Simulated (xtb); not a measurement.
Someone meant to run xtb 6.7.1 with GFN2-xTB on H$_{3}$B$_{3}$Cl$_{3}$N$_{3}$ (SMILES ClB1NB(Cl)NB(Cl)N1), singlet, geometry from GFN2-xTB, atoms displaced at random by about 0.06 Å a coordinate.

Here is a job for xtb.
```
$ xtb mol.xyz --gfn 2 --chrg 0 --uhf 0 --opt --cycles 2 --json

# file mol.xyz
12

Cl    -1.64538645    -2.59160665    -0.81788492
B     -0.83611453    -1.18003445    -0.32267697
N     -1.38156906     0.10674005    -0.09914706
B     -0.60835454     1.25052634     0.22498759
Cl    -1.54572958     2.70237305     0.46539852
N      0.79325566     1.19512553     0.31942479
B      1.45588995    -0.16717348     0.06061227
Cl     3.19474548    -0.20106218     0.34238855
N      0.55826893    -1.21562890    -0.17932525
H     -2.43358101     0.06430295    -0.34245415
H      1.19192340     1.97349037     0.66001355
H      1.10192341    -2.08716384    -0.35476167
```

Output, abridged:

```
 Mol. C8AA /au·bohr⁸  :     132897.174852
 Mol. α(0) /au        :         97.670068

Wiberg/Mayer (AO) data.
largest (>0.10) Wiberg bond orders for each atom

 ---------------------------------------------------------------------------
     #   Z sym  total        # sym  WBO       # sym  WBO       # sym  WBO
 ---------------------------------------------------------------------------
     1  17 Cl   1.124 --     2 B    1.018
     2   5 B    3.462 --     3 N    1.188     9 N    1.183     1 Cl   1.018
     3   7 N    3.473 --     4 B    1.193     2 B    1.188    10 H    0.935
     4   5 B    3.462 --     6 N    1.195     3 N    1.193     5 Cl   1.000
     5  17 Cl   1.103 --     4 B    1.000
     6   7 N    3.477 --     4 B    1.195     7 B    1.193    11 H    0.934
     7   5 B    3.463 --     9 N    1.193     6 N    1.193     8 Cl   1.005
     8  17 Cl   1.109 --     7 B    1.005
     9   7 N    3.470 --     7 B    1.193     2 B    1.183    12 H    0.935
    10   1 H    0.959 --     3 N    0.935
    11   1 H    0.959 --     6 N    0.934
    12   1 H    0.960 --     9 N    0.935
 ---------------------------------------------------------------------------

Topologies differ in total number of bonds
Writing topology from bond orders to xtbtopo.mol

molecular dipole:
                 x           y           z       tot (Debye)
 q only:       -0.018      -0.032      -0.017
   full:       -0.018      -0.012      -0.017       0.069
molecular quadrupole (traceless):
                xx          xy          yy          xz          yz          zz
 q only:       -3.581       0.722      -3.066      -1.017      -2.277       6.647
  q+dip:       -4.510       0.708      -3.890      -1.333      -2.902       8.401
   full:       -5.111       0.709      -4.386      -1.537      -3.302       9.497

optimized geometry written to: xtbopt.xyz

           -------------------------------------------------
          | TOTAL ENERGY              -27.959298059131 Eh   |
          | GRADIENT NORM               0.024848054650 Eh/α |
          | HOMO-LUMO GAP               5.365499455463 eV   |
           -------------------------------------------------

normal termination of xtb
```

Question: What went wrong, and how is it mended?

Answer: --cycles 2 stops the optimiser early. The run doesn't converge: `*** FAILED TO CONVERGE GEOMETRY OPTIMIZATION IN 2 ITERATIONS ***`. Mend: leave the default.
```diff
-$ xtb mol.xyz --gfn 2 --chrg 0 --uhf 0 --opt --cycles 2 --json
+$ xtb mol.xyz --gfn 2 --chrg 0 --uhf 0 --opt --json
```
The mended run converges to -27.95995 Eh.
